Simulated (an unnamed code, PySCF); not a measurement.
C₄H₉ClSi, SMILES [SiH3]C[C@@H]1C[C@@H]1Cl. Atoms are numbered in the order given.

```xyz
15

Si     1.6483     1.3370    -1.6071
C      0.9288    -0.0951    -0.5992
C     -0.5847    -0.1508    -0.6397
C     -1.4212     0.7623     0.2332
C     -1.4009    -0.7143     0.4956
Cl    -0.6036    -1.3407     1.9554
H      1.1979     1.2490    -3.0288
H      1.1916     2.6441    -1.0496
H      3.1402     1.2954    -1.5755
H      1.3505    -1.0445    -0.9735
H      1.2762     0.0006     0.4422
H     -0.9992    -0.3720    -1.6305
H     -0.8802     1.3933     0.9443
H     -2.3382     1.2065    -0.1641
H     -2.2855    -1.3092     0.2581
```

The structure is a stationary point at B3LYP-D3(BJ)/def2-SVP. The structure was generated by enumeration; whether it is a known compound was not checked. Other conformers were not sampled.

Two levels are set side by side: PBE-D3(BJ)/def2-SVP (unnamed code) and B3LYP-D3(BJ)/def2-SVP (unnamed code). Each level has its own optimised geometry; the coordinates shown are those of the second. Frequencies come from the Hessian of PySCF at each geometry. Differences are taken from unrounded values.

```
quantity                            B3LYP-D3(BJ)
----------------------------------  ------------
mean bond length (Å)                       1.385
bond Si1–C2 (Å)                            1.893
bond C2–C3 (Å)                             1.515
bond C3–C4 (Å)                             1.515
bond C3–C5 (Å)                             1.508
bond C4–C5 (Å)                             1.500
bond C5–Cl6 (Å)                            1.777
bond Si1–H7 (Å)                            1.494
bond Si1–H8 (Å)                            1.493
bond Si1–H9 (Å)                            1.493
bond C2–H10 (Å)                            1.104
bond C2–H11 (Å)                            1.102
bond C3–H12 (Å)                            1.097
bond C4–H13 (Å)                            1.094
bond C4–H14 (Å)                            1.094
bond C5–H15 (Å)                            1.092
highest harmonic wavenumber (cm⁻¹)          3218
mean harmonic wavenumber (cm⁻¹)             1295
zero-point energy (kcal/mol)               72.19
```

**Question.** What does PBE-D3(BJ) give, and how far is it from B3LYP-D3(BJ)? (An estimate is asked for; the answer gives what the named calculation found.)

**Answer.** 
| quantity | PBE-D3(BJ) | PBE-D3(BJ) minus B3LYP-D3(BJ) |
|---|---|---|
| mean bond length (Å) | 1.392 | 0.007 |
| bond Si1–C2 (Å) | 1.900 | 0.006 |
| bond C2–C3 (Å) | 1.516 | 0.001 |
| bond C3–C4 (Å) | 1.520 | 0.005 |
| bond C3–C5 (Å) | 1.514 | 0.007 |
| bond C4–C5 (Å) | 1.504 | 0.004 |
| bond C5–Cl6 (Å) | 1.776 | -0.001 |
| bond Si1–H7 (Å) | 1.507 | 0.013 |
| bond Si1–H8 (Å) | 1.506 | 0.013 |
| bond Si1–H9 (Å) | 1.506 | 0.013 |
| bond C2–H10 (Å) | 1.112 | 0.008 |
| bond C2–H11 (Å) | 1.111 | 0.009 |
| bond C3–H12 (Å) | 1.105 | 0.008 |
| bond C4–H13 (Å) | 1.102 | 0.008 |
| bond C4–H14 (Å) | 1.101 | 0.008 |
| bond C5–H15 (Å) | 1.101 | 0.009 |
| highest harmonic wavenumber (cm⁻¹) | 3157 | -61 |
| mean harmonic wavenumber (cm⁻¹) | 1259 | -36 |
| zero-point energy (kcal/mol) | 70.18 | -2.01 |

GGA bonds tend to be longer and softer than those of functionals with exact exchange. Differences between two approximate levels are no errors against the true value.
